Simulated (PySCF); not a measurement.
C₄H₇O₃ (SMILES CC1COC(=[OH+])O1), charge +1, singlet, at a GFN2-xTB geometry. Base run: MP2/pcseg-1 (PySCF).

The PySCF input:
```python
from pyscf import gto, scf, mp

mol = gto.M(
    atom='''
C    -1.87835651   -1.28641499    0.36024945
C    -0.95615611   -0.51593640   -0.56191159
C    -0.98188754    1.01809439   -0.35995699
O     0.34620602    1.32344604    0.10224525
C     1.03439960    0.24559940    0.12518641
O     2.24915924    0.27205027    0.49933720
O     0.43760793   -0.82759717   -0.24533173
H    -1.72017047   -1.00944066    1.39988796
H    -2.90924684   -1.07483737    0.09099179
H    -1.70909448   -2.35424531    0.25145875
H    -1.10706064   -0.81422135   -1.60347219
H    -1.16175519    1.58689461   -1.27541426
H    -1.69051863    1.33529910    0.41016276
H     2.72606424   -0.58069637    0.49497583
''',
    basis='pcseg-1',
    charge=1,
    verbose=5,
)

mf = scf.RHF(mol)
mf.kernel()

pt = mp.MP2(mf)
pt.kernel()
print('E(MP2) = %.10f' % pt.e_tot)
mf.analyze()
```

The base run was repeated with changes; each row names its change, and settings that it needs were set with it.

| change | ΔE vs base (eV) | SCF-reference <S^2> | SCF cycles | outcome |
|---|---|---|---|---|
| base | 0.00 | 0.000 | 10 | converged |
| reference = unrestricted | 0.00 | 0.000 | 12 | converged |
| charge = 2; multiplicity = 2 | 17.29 | 0.767 | 32 | converged |
| charge = 3; multiplicity = 1 | [?] | 0.000 | 24 | converged |
| charge = 2; multiplicity = 4 | - | - | 50 | not converged |
| charge = 1; multiplicity = 3 | - | - | 50 | not converged |
| charge = 0; multiplicity = 2 | -1.96 | 0.752 | 28 | converged |
| charge = 1; multiplicity = 5 | 16.49 | 6.032 | 29 | converged |

What belongs in the gaps?


- charge = 3; multiplicity = 1, ΔE vs base (eV): 40.32

Open shells are given as the SCF converged; they aren't shown to be the lowest states, and a large step between rows can be another state.

All states are at the same geometry, so the differences are vertical. Another spin state of an ion may lie lower. Anions depend strongly on diffuse functions, and one that lies above the neutral species isn't bound at this level. A row whose <S^2> is well above S(S+1) is a mixture of spin states.
